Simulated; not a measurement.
`C[SiH2][SiH](Cl)Cl` + H–F → `F[SiH2][SiH](Cl)Cl` + CH₄  (ligand exchange at the Si–C bond)

Gas-phase electronic energies from the program, PBE0-D4/def2-TZVP geometries. CBS: MP2 limit from def2 TZ/QZ plus the TZ coupled-cluster correction, frozen cores. This one scheme is used for every species. Functionals use def2-TZVPP. B3LYP here is the variant with VWN-RPA as its local correlation; programs differ in this. One conformer a species, not always the lowest.

```tsv
level	ΔE (kcal/mol)
B3LYP-D4	-30.2
ωB97M-V	-29.1
```

Task: What does CCSD(T)/CBS give? (An estimate is asked.)

Result: The calculation gave: -28.4 kcal/mol. The listed levels differ from it by -1.8, -0.7 kcal/mol.

Largest T1 diagnostic among the species: 0.011.

The D4 term adds +2.1 kcal/mol with B3LYP and +1.2 kcal/mol with PBE0; it sums over pairs of atoms, weighted by their polarisabilities, and B3LYP, whose exchange is more repulsive, gets the larger term. At CCSD(T), def2-SVP lies +0.8 kcal/mol from the extrapolated value and def2-TZVPP −0.1 kcal/mol.

CCSD(T)/CBS has its own doubt, a few kJ/mol and more with outer-core shells, so smaller differences from it don't rank the levels.

Wall times of runs on species here (2 to 11 atoms): CCSD(T)/def2-SVP single point (4 runs), 0.15 to 2.7 s each; PBE0-D4/def2-TZVP vibrational analysis (4 runs), 1.2 s to 1.8 min each. They ran on 2 to 4 threads of Intel Xeon at 2.6 GHz (where recorded). Some hosts were shared with other jobs. The program was a development build.
